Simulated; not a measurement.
Series: H-ended Si nanodots with B on the central site. Gas-phase values, no solvent. Each species was relaxed from one start; no search for lower structures was made at this level.

Method: PBE-D3(BJ)/def2-SVP run with an electronic-structure code. All candidates: neutral, multiplicity 2.

* **dipole moment**: 1.40 D
* **vertical electron affinity (Delta-SCF)**: 3.75 eV
* **highest occupied spin orbital**: -5.86 eV

Which member has these values?
(A) BSi16H36 nanodot (central Si replaced)
(B) BSi28H36 nanodot (central Si replaced)
(C) BSi34H36 nanodot (central Si replaced)

A, BSi16H36 nanodot (central Si replaced). The others give BSi28H36 nanodot (central Si replaced): 0.19 D, 4.10 eV, -5.81 eV; BSi34H36 nanodot (central Si replaced): 0.08 D, 4.11 eV, -5.73 eV
